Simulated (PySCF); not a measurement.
Cartesian coordinates in Å; atom numbers follow the order of the lines, from 1:
```xyz
17

Mo   -0.0057   -0.0003   -1.1906
N     0.0046    0.0006    0.9774
C     0.0085    0.0019    2.1330
C     0.0112    0.0037    3.5807
H    -0.7192   -0.7255    3.9609
H    -0.2541    1.0022    3.9579
H     1.0092   -0.2644    3.9573
C    -0.0141   -0.0032   -3.1794
O    -0.0185   -0.0065   -4.3293
C     2.0404   -0.0146   -1.2151
O     3.1841   -0.0228   -1.2589
C    -2.0514    0.0124   -1.1992
O    -3.1956    0.0178   -1.2326
C     0.0053    2.0455   -1.2099
O     0.0100    3.1895   -1.2474
C    -0.0183   -2.0465   -1.2035
O    -0.0250   -3.1905   -1.2411
```

Geometry: PBE0-D3(BJ)/def2-SVP; GIAO absolute shieldings from PySCF 2.14, gas phase, scalar relativity only through the core potential, averaged over equivalent atoms.

At PBE0/pcSseg-1 (def2-TZVP on Mo) (276 basis functions):
```tsv
atoms	σ (ppm)
N2	14.4
C8	-37.6
C10/C12/C14/C16	-31.7
C3	55.3
C4	181.6
H5/H6/H7	29.16
O9	-86.9
O11/O13/O15/O17	-83.1
```

**Question.** Estimate the result of repeating the calculation with wB97X-D/pcSseg-1 (def2-TZVP on Mo).

**Answer.** 
| atoms | σ at wB97X-D/pcSseg-1 (def2-TZVP on Mo) | change |
| --- | --- | --- |
| N2 | 13.1 | -1.3 |
| C8 | -40.2 | -2.6 |
| C10/C12/C14/C16 | -34.1 | -2.4 |
| C3 | 52.5 | -2.8 |
| C4 | 181.3 | -0.3 |
| H5/H6/H7 | 29.32 | +0.16 |
| O9 | -88.5 | -1.6 |
| O11/O13/O15/O17 | -85.5 | -2.4 |

The largest change is at C3 (carbon bonded to C, N). Cost: 276 basis functions. The order of the carbon signals is the same at both levels.

Mo is described by an effective core potential, so it has no shielding of its own here; spin–orbit effects on the atoms bonded to it, which can be large, are absent, and the values of these neighbours are rough.

Wall-clock times with 17 atoms in the input: wB97X-D/pcSseg-1 Mo:def2-TZVP NMR shielding, 57 s; PBE0/pcSseg-1 Mo:def2-TZVP NMR shielding, 61 s. They ran on 2 threads of AMD EPYC 9R45. Each time covers all that its run computed. The hosts were shared with other jobs.
